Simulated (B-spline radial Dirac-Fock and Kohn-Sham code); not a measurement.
## Ac⁴¹⁺: scattering cross sections and density moments

System: actinium as Ac⁴¹⁺ in the configuration [Kr] 4d10 4f2.

Input of the calculation (task.json; shells as n, l, electrons):

```json
{"items": [{
  "Z": 89,
  "q": 41,
  "cfg": [[1, 0, 2], [2, 0, 2], [2, 1, 6], [3, 0, 2], [3, 1, 6], [3, 2, 10], [4, 0, 2], [4, 1, 6], [4, 2, 10], [4, 3, 2]],
  "A": 227,
  "rrms": 5.6697,
  "do": ["scatter"],
  "s": [0.0, 0.09, 0.12, 0.14, 0.18, 0.22, 0.27, 0.33, 0.41, 0.51, 0.62, 0.77, 0.95, 1.17, 1.44, 1.78, 2.19, 2.7, 3.33, 4.11, 5.07, 6.25, 7.71],
  "pz": [0, 0.1, 0.2, 0.3, 0.4, 0.5, 0.6, 0.8, 1.0, 1.2, 1.4, 1.6, 1.8, 2.0, 2.5, 3.0, 4.0, 5.0, 7.0, 10.0, 15.0, 20.0, 30.0, 40.0, 60.0, 100.0],
  "hv_scatter": [1000, 2000, 5000, 8047.8, 17479.3, 50000, 200000, 1000000]
}]}
```

Launch: `python xray_run.py task.json out`

The computed values come from a radial finite-basis atomic code: relativistic Hartree-Fock (Dirac-Fock) wave functions, averaged over the configuration.

- Sum of ⟨r⟩: 9.834 bohr
- Sum of ⟨r²⟩: 3.041 bohr²
- Sum of ⟨1/r⟩: 677.91 per bohr
- Langevin diamagnetic susceptibility: -2.41 × 10⁻⁶ cm³/mol
- Lamb shielding (α²/3)Σ⟨1/r⟩: 12030 ppm

Coherent scattering is the Thomson cross section weighted by f₀², without anomalous dispersion; incoherent scattering is Klein-Nishina weighted by S. The Lamb formula is the non-relativistic shielding expression. Electron correlation is left out. A dash stands where the photon energy is too low for the impulse approximation behind that column.

```
hν (keV)  coherent (b)  incoherent (b)  incoherent per electron (b)
       1          1528               –                            –
       2          1514               –                            –
       5          1424               –                            –
  8.0478          1277               –                            –
 17.4793         787.4           6.174                        0.129
      50         227.4           14.30                        0.298
     200         23.89           16.84                        0.351
    1000         1.191           9.934                        0.207
```

Incoherent scattering overtakes coherent scattering between 200 and 1000 keV.
